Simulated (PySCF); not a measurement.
Ge(Me)(SH)3, SMILES [CH3][Ge]([SH])([SH])[SH] (CH6GeS3), singlet (PBE0/def2-SVP optimised geometry):

```
11

C      1.251    -0.498     0.000
Ge    -0.689    -0.498     0.000
S     -1.318    -1.582    -1.850
S     -1.356    -1.441     1.904
S     -1.624     1.531     0.000
H      1.615     0.072     0.866
H      1.624    -1.531     0.059
H      1.623    -0.031    -0.923
H     -2.640    -1.414    -1.625
H     -2.639    -1.041     1.766
H     -1.550     1.659    -1.344
```

Computed with PySCF with PBE0/def2-TZVP.

**Question.** What are the frontier orbital energies and the dipole moment?

**Answer.** HOMO-2 -7.82 eV, HOMO-1 -7.43 eV, HOMO -7.35 eV, LUMO -0.85 eV, LUMO+1 0.17 eV; dipole moment 0.85 D.

On the same geometry PBE/def2-TZVP (PySCF 2.14.0) gives HOMO-2 -6.55 eV, HOMO-1 -6.22 eV, HOMO -6.12 eV, LUMO -1.76 eV, LUMO+1 -0.69 eV; dipole moment 0.82 D.

Meta-Löwdin charges at PBE0/def2-TZVP: C1 -0.56, Ge2 0.70, S3 -0.31, S4 -0.30, S5 -0.31, H6 0.14, H7 0.14, H8 0.14, H9 0.11, H10 0.12, H11 0.12.
